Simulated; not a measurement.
Results of a calculation; reference values are marked as such.
Question: No II, configuration [Rn] 5f14 7s1 (the NIST ground configuration). Level of theory: Dirac Kohn-Sham, PBE, spin-unpolarised, spherical densities, finite nucleus; Fermi nuclear charge, rms radius 5.9 fm (estimated from 0.836 A^(1/3) + 0.57 fm) (a radial shooting solver on a logarithmic mesh with Libxc functionals).

Spin-orbit splittings of the eigenvalues, e(l+1/2) - e(l-1/2), with zeta = 2 splitting/(2l+1) and mean radii in bohr:

shell  occ.  splitting (eV)  zeta (eV)  <r> j=l-1/2  <r> j=l+1/2
2p        6            6486       4324      0.03804      0.04974
3p        6            1534       1023       0.1169       0.1377
3d       10           290.0      116.0       0.1180       0.1240
4p        6           420.2      280.1       0.2666       0.3060
4d       10           73.70      29.48       0.2991       0.3103
4f       14               ?          ?       0.2921       0.2974
5p        6           110.6      73.72       0.5612       0.6439
5d       10           16.22      6.488       0.7008       0.7289
5f       14           2.335     0.6672        1.035        1.080
6p        6           16.49      11.00        1.348        1.647

Estimate the 4f splitting.

Answer: 20.71 eV (zeta = 5.918 eV).

Timing: the calculation behind this took 0.22 s on one thread (processor not recorded).
